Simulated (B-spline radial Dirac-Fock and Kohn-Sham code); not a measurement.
# How core holes in Rn⁺ decay

System: radon as Rn⁺, configuration [Xe] 4f14 5d10 6s1 6p6 (an excited configuration).

Method: a relativistic independent-particle model: LDA orbitals of the hole state, radiative multipoles to third order, Auger rates from the Coulomb interaction with a continuum orbital, Dirac-Fock energies. Computed with a B-spline atomic structure program.

Partial widths are in eV. Coster-Kronig decay leaves a hole in the same principal shell; its rates are the weakest part of the model, often 1.5 to 2.5 times too large and more for N holes. Holes without an open Auger channel, or with an unreliable SCF state, are not listed.

| hole | radiative | Auger | Coster-Kronig | total | fluorescence yield | lifetime (fs) |
| --- | --- | --- | --- | --- | --- | --- |
| K (1s) | 69.1 | 1.85 | 0 | 71.0 | 0.974 | 0.00927 |
| L1 (2s) | 1.74 | 2.14 | 11.2 | 15.1 | 0.116 | 0.0437 |
| L2 (2p1/2) | 3.01 | 3.04 | 0.809 | 6.85 | 0.439 | 0.0960 |
| L3 (2p3/2) | 2.59 | 4.24 | 0 | 6.84 | 0.379 | 0.0963 |
| M1 (3s) | 0.0752 | 1.44 | 17.6 | 19.1 | 0.00393 | 0.0344 |
| M2 (3p1/2) | 0.0827 | 1.56 | 12.2 | 13.8 | 0.00598 | 0.0476 |
| M3 (3p3/2) | 0.0901 | 2.07 | 9.24 | 11.4 | 0.00791 | 0.0578 |
| M4 (3d3/2) | 0.114 | 2.80 | 0.180 | 3.09 | 0.0368 | 0.213 |
| M5 (3d5/2) | 0.106 | 2.97 | 0 | 3.07 | 0.0346 | 0.214 |
| N1 (4s) | 0.00363 | 0.303 | 13.3 | 13.6 | 0.000267 | 0.0485 |
| N2 (4p1/2) | 0.00483 | 0.340 | 12.9 | 13.3 | 0.000364 | 0.0496 |
| N3 (4p3/2) | 0.00328 | 0.379 | 9.08 | 9.46 | 0.000346 | 0.0696 |
| N4 (4d3/2) | 0.00280 | 0.485 | 6.10 | 6.59 | 0.000424 | 0.0999 |
| N5 (4d5/2) | 0.00226 | 0.553 | 5.64 | 6.19 | 0.000366 | 0.106 |
| N6 (4f5/2) | 4.94e-05 | 0.126 | 0 | 0.126 | 0.000391 | 5.20 |
| N7 (4f7/2) | 4.53e-05 | 0.124 | 0 | 0.124 | 0.000365 | 5.30 |
